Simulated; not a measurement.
Stepwise reaction of `[CH3][Al]([CH3])[OH]` with hydrogen fluoride, as a gas-phase model of exchange steps in deposition or etching. ΔE in kJ/mol.

Calculated with an electronic-structure code (gas phase, PBE0-D4/def2-TZVP geometries, no zero-point term in ΔE). CCSD(T)/CBS is the MP2 limit (def2-TZVPP, def2-QZVPP) plus CCSD(T) − MP2 in def2-TZVPP, frozen cores. This one scheme is used for every species. DFT in def2-TZVPP. B3LYP here is the variant with VWN-RPA as its local correlation; programs differ in this. One conformer a species, not always the lowest.

| step | reaction | PBE-D4 | B3LYP-D4 | ωB97M-V | CCSD(T)/CBS |
| --- | --- | --- | --- | --- | --- |
| 1 | `[CH3][Al]([CH3])[OH]` + H–F → `[CH3][Al]([OH])[F]` + CH₄ | -190.6 | -204.5 | -199.3 | -198.1 |

(1) Give the row of step 2, `[CH3][Al]([OH])[F]` + H–F → `[OH][Al]([F])[F]` + CH₄. (Best estimate.)

(2) By hand: ΔE of the 2 steps together at CCSD(T)/CBS.

## Answers

(1) Computed: 
| step | reaction | PBE-D4 | B3LYP-D4 | ωB97M-V | CCSD(T)/CBS |
| --- | --- | --- | --- | --- | --- |
| 2 | `[CH3][Al]([OH])[F]` + H–F → `[OH][Al]([F])[F]` + CH₄ | -161.7 | -175.6 | -170.5 | -173.1 |

(2) (-198.1) + (-173.1) = -371.2 kJ/mol, or -185.6 kJ/mol a step.

In ΔE each step is higher than the one before. All are downhill at CCSD(T)/CBS. PBE-D4 differs from CCSD(T)/CBS by 7.5 to 11.4 kJ/mol a step. Isolated molecules leave out the surface, adducts and barriers. Largest T1 diagnostic: 0.013.

Wall-clock times of runs on species here (2 to 11 atoms): PBE0-D4/def2-TZVPP single point (5 runs), 0.15 to 6.5 s each; B97M-V/def2-TZVPP single point (5 runs), 0.45 to 21 s each; wB97M-V/def2-TZVPP single point (5 runs), 0.55 to 25 s each; PBE0-D4/def2-TZVP vibrational analysis (5 runs), 1.2 s to 4.7 min each. They ran on 2 threads of AMD EPYC 7R13 (where recorded). Some hosts were shared, and the program was a development build.
